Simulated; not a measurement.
Bh II, 106 electrons, occupied as [Rn] 5f14 6d4 7s2 (the NIST ground configuration).

Calculated with a radial shooting solver on a logarithmic mesh with Libxc functionals: scalar-relativistic Kohn-Sham, LDA (Slater exchange, Perdew-Zunger correlation), spin-unpolarised, spherical densities, point nucleus.

Energy parts (Ry):
| part | energy |
|---|---|
| total | -83097.7251 |
| kinetic | 107207.0565 |
| electron-nucleus | -219030.8426 |
| Hartree | 29939.0330 |
| exchange-correlation | -1212.9720 |

Orbitals (lengths in bohr, moments of r in powers of bohr; <r^-3> diverges for s and p1/2; r(max) is where P^2 peaks):
orbital  occ.  eigenvalue (Ry)    r(max)  <r^-3>      <r^2>
1s          2        -12544.67  0.005890       -  0.0001634
2s          2        -2498.271   0.03731       -   0.002394
2p          6        -1926.430   0.03391   93400   0.002398
3s          2        -660.6716    0.1073       -    0.01551
3p          6        -507.2835    0.1148   24100    0.01809
3d         10        -406.9558   0.09467    2256    0.01534
4s          2        -183.7867    0.2380       -    0.06964
4p          6        -134.1599    0.2634    6846    0.08644
4d         10        -95.96114    0.2659   600.0    0.09318
4f         14        -59.10673    0.2249   140.3    0.08553
5s          2        -45.67630    0.4774       -     0.2739
5p          6        -29.38314    0.5429    1888     0.3641
5d         10        -15.80285    0.6003   142.7     0.4778
6s          2         -7.95844    0.9713       -      1.224
6p          6         -3.92824     1.187   327.4      1.974
5f         14         -3.37139    0.6865   21.59     0.8134
7s          2         -1.12563     2.345       -      8.019
6d          4         -0.97289     1.634   11.96      4.878

The highest occupied level is 6d at -13.237 eV. The density falls to 0.001 e/bohr^3 at r = 4.37 bohr. Summed over all electrons, <r^2> = 71.84 bohr^2, which gives a Langevin (diamagnetic) susceptibility term of -56.9 x 10^-6 cm^3/mol. For comparison, the ionisation energy in NIST's Atomic Spectra Database is 17.5 eV (semi-empirical). In exact Kohn-Sham theory the highest level is minus the ionisation energy, but local and semilocal functionals leave it too shallow, through self-interaction and a potential that decays too fast; potentials with the right tail come closer.

Run on one thread of a shared host, so times are rough (Arm Neoverse V2): 0.2 s of CPU time, 0.2 s wall, 14 iterations on 2686 mesh points.

Beside tabulated values, note that spin-unpolarised runs miss the spin-polarisation part of the exchange energy of open shells, and scalar-relativistic runs lack spin-orbit coupling.
